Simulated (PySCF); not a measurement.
Level of theory: PySCF 2.14.0 with PBE-D3(BJ)/def2-TZVP // B3LYP-D3(BJ)/def2-SVP. Isolated molecules, 0 K electronic values unless said otherwise. One relaxed conformer stands for a flexible species; it need not be the lowest. 

Reference species (SMILES): `C1CC(B)(CCC1)B` (neutral, multiplicity 1).

```json
{
 "S1 oscillator strength": "0.011",
 "LUMO": "-3.44 eV"
}
```

Changed species: `B[C@@H]1CCCC[C@@H]1B`.

Problem. Give the shifts of the S1 oscillator strength and LUMO.

Solution. the S1 oscillator strength drops by 0.011, to 0.000; the LUMO rises by 1.05 eV, to -2.39 eV.
